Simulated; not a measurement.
The numbers below are computed, except where a source is named.
Pd VI, configuration [Ar] 3d9 4s2 4p6 4d6 (not the ground configuration).

Level of theory: scalar-relativistic Kohn-Sham, r2SCAN, spin-polarised, spherical densities, finite nucleus; open shells are filled with parallel spins first (spin-orbit coupling, left out, can overturn this in heavy ions); meta-GGA in the generalised Kohn-Sham scheme; Fermi nuclear charge, rms radius 4.5318 fm (a radial shooting solver on a logarithmic mesh with Libxc functionals).

Energy parts (eV):
| part | energy |
|---|---|
| total | -136804.517 |
| kinetic | 141932.162 |
| electron-nucleus | -326736.224 |
| Hartree | 51824.490 |
| exchange-correlation | -3824.945 |

Orbitals (lengths in bohr, moments of r in powers of bohr; r(max) is where P^2 peaks; r(90%) holds 90 % of the orbital's charge):
| orbital | occ. | eigenvalue (eV) | <r^4> | <1/r> | r(90%) | r(max) |
|---|---|---|---|---|---|---|
| 1s down | 1 | -24326.37 | 4.894e-06 | 48.23 | 0.0571 | 0.02066 |
| 1s up | 1 | -24326.36 | 4.894e-06 | 48.23 | 0.0571 | 0.02066 |
| 2s up | 1 | -3664.664 | 0.0008741 | 10.96 | 0.214 | 0.1167 |
| 2s down | 1 | -3660.545 | 0.0008723 | 10.96 | 0.213 | 0.1167 |
| 2p up | 3 | -3294.386 | 0.0006278 | 10.58 | 0.196 | 0.09344 |
| 2p down | 3 | -3291.342 | 0.0006259 | 10.59 | 0.196 | 0.09340 |
| 3s up | 1 | -748.7861 | 0.03980 | 3.877 | 0.552 | 0.3396 |
| 3s down | 1 | -745.4605 | 0.03988 | 3.869 | 0.553 | 0.3399 |
| 3p up | 3 | -626.3300 | 0.04250 | 3.692 | 0.562 | 0.3326 |
| 3p down | 3 | -622.7374 | 0.04261 | 3.684 | 0.563 | 0.3330 |
| 3d up | 5 | -434.3045 | 0.04030 | 3.466 | 0.555 | 0.2799 |
| 3d down | 4 | -429.5932 | 0.04059 | 3.458 | 0.556 | 0.2807 |
| 4s up | 1 | -171.5670 | 1.289 | 1.508 | 1.31 | 0.8338 |
| 4s down | 1 | -166.2485 | 1.294 | 1.511 | 1.32 | 0.8318 |
| 4p up | 3 | -134.6089 | 1.794 | 1.379 | 1.43 | 0.8815 |
| 4p down | 3 | -129.1854 | 1.818 | 1.380 | 1.43 | 0.8801 |
| 4d up | 5 | -79.5515 | 3.869 | 1.138 | 1.74 | 0.9871 |
| 4d down | 1 | -74.1947 | 4.168 | 1.130 | 1.77 | 0.9902 |

The highest occupied level is 4d down at -74.195 eV. The electron density at the nucleus is 1.36e+05 e/bohr^3 (large components only). The spin density at the nucleus is -4.268 e/bohr^3 (1s -0.060, 2s -9.296, 3s 6.455, 4s -1.368). The density falls to 0.001 e/bohr^3 at r = 2.73 bohr.

The calculation behind this took 0.17 s on one thread (processor not recorded).
